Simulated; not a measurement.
# Molecular dynamics of CH$_{9}$BN$_{2}$O

The input (input.yaml):

```yaml
crystal:
  periodic: [false, false, false]
  atoms:
    - { symbol: B, position_ang: [0.031015, -0.694241, -0.029831] }
    - { symbol: C, position_ang: [-0.310589, 0.220376, 1.810574] }
    - { symbol: H, position_ang: [-1.19517, 0.028808, 2.454472] }
    - { symbol: H, position_ang: [0.5482, 0.450507, 2.47151] }
    - { symbol: H, position_ang: [-0.531197, 1.148149, 1.254542] }
    - { symbol: "N", position_ang: [1.215405, -0.153926, -0.683922] }
    - { symbol: H, position_ang: [1.077627, 0.769935, -1.096976] }
    - { symbol: H, position_ang: [2.085922, -0.154511, -0.151647] }
    - { symbol: O, position_ang: [-1.191721, -0.573687, -0.72793] }
    - { symbol: H, position_ang: [-1.935342, -0.609727, -0.099678] }
    - { symbol: "N", position_ang: [0.302988, -2.104129, 0.703354] }
    - { symbol: H, position_ang: [-0.390267, -2.827607, 0.488265] }
    - { symbol: H, position_ang: [1.253461, -2.481416, 0.62676] }
    - { symbol: H, position_ang: [0.029465, -1.230627, 1.53621] }
basis:
  gaussian: { orbitals: "6-31G*" }
hamiltonian:
  xc: revpbe
  dispersion: d4
md:
  timestep: 0.5
  n_steps: 200
  ensemble: nve
  temperature: 300.0
  initial_velocities: maxwell_boltzmann
  seed: 2246
```

Command:

```bash
$ dft run input.yaml --threads 2 --pin off --max-ram 3072MiB --backend cpu --events-out ev --progress --plain --runs-dir out
```

It starts at the highest image of a converged band. Of that band: The profile has 2 maxima (images 5, 7) with wells between them (image 6): this band takes more than one step, which may be the mechanism or a detour left from its start path. Neighbouring images differ by up to 2.6 eV, so the band resolves the path poorly. A vibrational analysis at the climbing image gives one clearly imaginary mode, 1257i cm⁻¹: a first-order saddle point.

Output, in part (step lines, the closing report, with atoms numbered from 0):

```
md step     0: t =     0.00 fs  T =   300.0 K  F+E_penalty+E_count = -6886.02214389 eV  E_kin = 0.465336 eV  conserved = -6885.55680790 eV  (29 SCF iters)
[... lines left out ...]
Total energy: -6887.90653227 eV, -253.1258962703 hartree
Atom 0 at     0.263855    -1.414204    -0.914313 Å, force    -1.751228    -0.548831     2.489831 eV/Å
Atom 1 at    -0.793494     2.153114     3.879848 Å, force    -2.004221    -0.104130     0.693660 eV/Å
Atom 2 at    -1.353953     2.696882     3.063963 Å, force     0.384168     0.014540     0.899655 eV/Å
Atom 3 at     0.268533     2.197514     3.675189 Å, force     0.560387    -0.046566     0.133250 eV/Å
Atom 4 at    -1.188303     1.117398     3.826402 Å, force     0.488539    -0.043022    -0.176397 eV/Å
Atom 5 at     1.241016    -0.430599    -0.600297 Å, force     0.025587     1.245163    -1.228050 eV/Å
Atom 6 at     1.019047     0.405608    -1.161839 Å, force     0.258498     0.149409     0.491516 eV/Å
Atom 7 at     2.217107    -0.651145    -0.737134 Å, force     0.487867    -0.211572    -0.016582 eV/Å
Atom 8 at    -1.116353    -0.964197    -0.837707 Å, force     1.205054    -1.193617    -1.225439 eV/Å
Atom 9 at    -1.567249    -1.811912    -1.072303 Å, force    -0.421383     0.646955     0.205370 eV/Å
Atom 10 at     0.519261    -2.809351    -0.599258 Å, force     1.319144    -0.972569    -0.906909 eV/Å
Atom 11 at    -0.133209    -3.566637    -0.794170 Å, force    -0.412318     0.175168     0.006904 eV/Å
Atom 12 at     1.465568    -3.228394    -0.760093 Å, force    -0.712381     0.712976     0.188078 eV/Å
Atom 13 at    -1.085166     2.467782     4.953242 Å, force     0.572288     0.176095    -1.554888 eV/Å
Dipole moment:     0.276763    -0.467659    -0.475652 e Å
```

The steps, from the saved trajectory:

```json
{"time (fs)": "0", "T (K)": "300", "potential energy less start (eV)": "0.000", "conserved less start (meV/atom)": "0.00"}
{"time (fs)": "3", "T (K)": "118", "potential energy less start (eV)": "0.288", "conserved less start (meV/atom)": "0.41"}
{"time (fs)": "6", "T (K)": "169", "potential energy less start (eV)": "0.206", "conserved less start (meV/atom)": "0.20"}
{"time (fs)": "9", "T (K)": "203", "potential energy less start (eV)": "0.152", "conserved less start (meV/atom)": "0.16"}
{"time (fs)": "12", "T (K)": "225", "potential energy less start (eV)": "0.123", "conserved less start (meV/atom)": "0.42"}
{"time (fs)": "15", "T (K)": "396", "potential energy less start (eV)": "-0.148", "conserved less start (meV/atom)": "0.07"}
{"time (fs)": "18", "T (K)": "543", "potential energy less start (eV)": "-0.376", "conserved less start (meV/atom)": "0.10"}
{"time (fs)": "21", "T (K)": "687", "potential energy less start (eV)": "-0.594", "conserved less start (meV/atom)": "0.40"}
{"time (fs)": "24", "T (K)": "1057", "potential energy less start (eV)": "-1.172", "conserved less start (meV/atom)": "0.10"}
{"time (fs)": "27", "T (K)": "1189", "potential energy less start (eV)": "-1.373", "conserved less start (meV/atom)": "0.38"}
{"time (fs)": "30", "T (K)": "1462", "potential energy less start (eV)": "-1.800", "conserved less start (meV/atom)": "0.11"}
{"time (fs)": "33", "T (K)": "1505", "potential energy less start (eV)": "-1.868", "conserved less start (meV/atom)": "0.12"}
{"time (fs)": "36", "T (K)": "1503", "potential energy less start (eV)": "-1.863", "conserved less start (meV/atom)": "0.19"}
{"time (fs)": "39", "T (K)": "1476", "potential energy less start (eV)": "-1.821", "conserved less start (meV/atom)": "0.18"}
{"time (fs)": "42", "T (K)": "1443", "potential energy less start (eV)": "-1.770", "conserved less start (meV/atom)": "0.25"}
{"time (fs)": "45", "T (K)": "1457", "potential energy less start (eV)": "-1.790", "conserved less start (meV/atom)": "0.27"}
{"time (fs)": "48", "T (K)": "1562", "potential energy less start (eV)": "-1.957", "conserved less start (meV/atom)": "0.03"}
{"time (fs)": "51", "T (K)": "1629", "potential energy less start (eV)": "-2.061", "conserved less start (meV/atom)": "0.07"}
{"time (fs)": "54", "T (K)": "1630", "potential energy less start (eV)": "-2.058", "conserved less start (meV/atom)": "0.28"}
{"time (fs)": "57", "T (K)": "1748", "potential energy less start (eV)": "-2.245", "conserved less start (meV/atom)": "0.04"}
{"time (fs)": "60", "T (K)": "1611", "potential energy less start (eV)": "-2.029", "conserved less start (meV/atom)": "0.38"}
{"time (fs)": "63", "T (K)": "1620", "potential energy less start (eV)": "-2.047", "conserved less start (meV/atom)": "0.09"}
{"time (fs)": "66", "T (K)": "1493", "potential energy less start (eV)": "-1.849", "conserved less start (meV/atom)": "0.11"}
{"time (fs)": "69", "T (K)": "1358", "potential energy less start (eV)": "-1.636", "conserved less start (meV/atom)": "0.32"}
{"time (fs)": "72", "T (K)": "1458", "potential energy less start (eV)": "-1.794", "conserved less start (meV/atom)": "0.13"}
{"time (fs)": "75", "T (K)": "1475", "potential energy less start (eV)": "-1.817", "conserved less start (meV/atom)": "0.36"}
{"time (fs)": "78", "T (K)": "1584", "potential energy less start (eV)": "-1.988", "conserved less start (meV/atom)": "0.21"}
{"time (fs)": "81", "T (K)": "1627", "potential energy less start (eV)": "-2.056", "conserved less start (meV/atom)": "0.11"}
{"time (fs)": "84", "T (K)": "1665", "potential energy less start (eV)": "-2.115", "conserved less start (meV/atom)": "0.11"}
{"time (fs)": "87", "T (K)": "1587", "potential energy less start (eV)": "-1.993", "conserved less start (meV/atom)": "0.25"}
{"time (fs)": "90", "T (K)": "1684", "potential energy less start (eV)": "-2.147", "conserved less start (meV/atom)": "-0.03"}
{"time (fs)": "93", "T (K)": "1416", "potential energy less start (eV)": "-1.724", "conserved less start (meV/atom)": "0.50"}
{"time (fs)": "96", "T (K)": "1533", "potential energy less start (eV)": "-1.912", "conserved less start (meV/atom)": "0.00"}
{"time (fs)": "99", "T (K)": "1467", "potential energy less start (eV)": "-1.809", "conserved less start (meV/atom)": "0.02"}
```

The run went to its last step. The conserved energy stayed within 0.58 meV per atom of its start (net change -0.036 meV per atom), so the integration is sound. The kinetic energy rose, since the run started high on the potential surface and went downhill. It ends in pieces (BH5N2O + CH4), so much of that is their flight and rotation, not heat. A run of 0.1 ps of so small a system gives no equilibrium averages. The orbitals stay closed-shell, which can raise the energy where a bond breaks towards radicals; this wasn't checked here.

Between its relaxed ends the band would form B1–N11, C2–H14 and break B1–C2, N11–H14. These pairs go: B1–N11 1.61 → 1.45 Å, C2–H14 1.52 → 1.16 Å, B1–C2 2.08 → 6.07 Å, N11–H14 1.24 → 7.83 Å. In the last frame they stand as after the step (other bonds may differ from the relaxed reactants and products). It ends as BH5N2O + CH4. Pairs count as bonded within 1.25 times the sum of covalent radii (0.12 Å more for H–H).

Last frame:

```xyz
14
Properties=species:S:1:pos:R:3
B 0.264 -1.414 -0.914
C -0.793 2.153 3.880
H -1.354 2.697 3.064
H 0.269 2.197 3.675
H -1.188 1.117 3.826
N 1.241 -0.431 -0.600
H 1.019 0.406 -1.162
H 2.217 -0.651 -0.737
O -1.116 -0.964 -0.838
H -1.567 -1.812 -1.072
N 0.519 -2.809 -0.599
H -0.133 -3.567 -0.794
H 1.466 -3.228 -0.760
H -1.085 2.468 4.953
```

The run took 4.5 min on 2 threads of Intel(R) Xeon(R) Platinum 8488C (Sapphire Rapids), with other jobs on the host, peak memory 0.16 GiB.
